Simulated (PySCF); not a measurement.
Species: `BrC1=CC=CBC=C1`. The columns A, B, C and D hold Mulliken, IAO, Hirshfeld and ESP-fitted charges (e) of one PBE0/pcSseg-1 density (PySCF), in a shuffled order. Coordinates in Å (PBE0-D3(BJ)/def2-SVP); the density's dipole moment is (-0.97, 0.22, 0.02) D.

```tsv
atom	x	y	z	A	B	C	D
Br1	-1.056	3.736	0.170	+0.013	-0.076	-0.014	0.000
C2	-0.639	1.880	0.189	-0.035	-0.277	-0.298	+0.023
C3	-1.718	1.028	0.229	-0.138	+0.028	+0.122	-0.039
C4	-1.753	-0.391	0.252	-0.093	-0.086	-0.108	-0.014
C5	-0.723	-1.302	0.243	-0.227	-0.294	-0.281	-0.094
B6	0.776	-1.030	0.204	+0.007	+0.401	+0.312	+0.075
C7	1.379	0.375	0.165	-0.218	-0.286	-0.358	-0.087
C8	0.758	1.599	0.160	-0.103	+0.035	+0.234	-0.029
H9	-2.697	1.514	0.244	+0.168	+0.122	+0.079	+0.048
H10	-2.775	-0.789	0.283	+0.153	+0.115	+0.129	+0.054
H11	-1.054	-2.347	0.268	+0.154	+0.121	+0.135	+0.046
H12	1.537	-1.975	0.204	0.000	-0.045	-0.146	-0.073
H13	2.473	0.451	0.136	+0.157	+0.126	+0.141	+0.049
H14	1.389	2.493	0.129	+0.162	+0.117	+0.054	+0.044
```

Q: Which column most likely holds the ESP-fitted charges?

A: C. Σ q r misses the density's dipole by 0.09 D (C), 0.57 D (A), 0.61 D (D), 3.43 D (B). Charges fitted to the outside potential are the only set here that is tied to the molecule's multipoles.

Q: And the Hirshfeld charges?

A: D. The mean sizes are 0.048 e (D), 0.116 e (A), 0.152 e (B), 0.172 e (C), and Hirshfeld charges are commonly the smallest of these schemes.

As computed, A = IAO, B = Mulliken, C = ESP-fitted, D = Hirshfeld. Hydrogens on carbon: IAO +0.15 to +0.17, Mulliken +0.11 to +0.13, ESP-fitted +0.05 to +0.14, Hirshfeld +0.04 to +0.05 e.

The IAO scheme projects the occupied orbitals on a minimal set of polarised atomic orbitals and counts the electrons in each atom's part of it. The Mulliken scheme counts on each atom the diagonal of the density matrix times the overlap matrix over that atom's basis functions.

Geometry: PBE0-D3(BJ)/def2-SVP; no solvent, vibrations or thermal averaging. The calculation is non-relativistic, for bromine too.

Timing: the PBE0/pcSseg-1 NMR shielding run behind this (14 atoms in its input) took 75 s of wall time on one thread of Intel Xeon at 2.5 GHz, with a peak memory of 0.94 GiB. The host was shared with other jobs, which can slow a run.
